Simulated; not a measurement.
All-electron atom: Cf14+ in [Hg] 5f3 6p1 (the NIST ground configuration). Method: non-relativistic Kohn-Sham, TPSS, spin-polarised, spherical densities, point nucleus; open shells are filled with parallel spins first (spin-orbit coupling, left out, can overturn this in heavy ions); meta-GGA in the generalised Kohn-Sham scheme; relativity is left out, which matters for an element this heavy; computed with a radial shooting solver on a logarithmic mesh with Libxc functionals.

Normalised radial functions P(r) = r R(r), r in bohr:

r	5f up	6s down	6p up
0.001845	0.0000	0.0723	0.0042
0.002461	0.0000	0.0904	0.0072
0.003283	0.0000	0.1103	0.0124
0.004343	0.0000	0.1298	0.0205
0.005793	0.0000	0.1461	0.0339
0.007726	0.0001	0.1526	0.0547
0.01022	0.0002	0.1411	0.0842
0.01363	0.0007	0.1008	0.1253
0.01819	0.0019	0.0243	0.1742
0.02406	0.0050	-0.0806	0.2183
0.03209	0.0133	-0.1915	0.2357
0.0428	0.0332	-0.2455	0.1884
0.05664	0.0754	-0.1743	0.0528
0.07554	0.1601	0.0449	-0.1562
0.1007	0.3028	0.2900	-0.3169
0.1333	0.4867	0.3122	-0.2545
0.1778	0.6496	-0.0233	0.0861
0.2352	0.6462	-0.4215	0.4219
0.3138	0.3385	-0.3464	0.3239
0.4185	-0.2609	0.2859	-0.2589
0.5537	-0.8847	0.6757	-0.6555
0.7385	-1.2098	0.1538	-0.2455
0.985	-1.0541	-0.7962	0.6627
1.303	-0.6289	-1.1122	1.0926
1.738	-0.2310	-0.6709	0.7464
2.318	-0.0457	-0.1890	0.2407
3.068	-0.0043	-0.0231	0.0347
4.091	-0.0001	-0.0009	0.0016

5f up: eigenvalue -252.80 eV, 1 radial node at r = 0.373 bohr, <r> = 0.863 bohr, 90 % of the charge inside 1.27 bohr. 6s down: eigenvalue -243.07 eV, 5 radial nodes at r = 0.0195, 0.0719, 0.175, 0.372, 0.774 bohr, <r> = 1.27 bohr, 90 % of the charge inside 1.76 bohr. 6p up: eigenvalue -223.83 eV, 4 radial nodes at r = 0.0612, 0.167, 0.373, 0.801 bohr, <r> = 1.33 bohr, 90 % of the charge inside 1.84 bohr.

Timing: the run behind this took 0.21 s of wall time on one thread (processor not recorded).
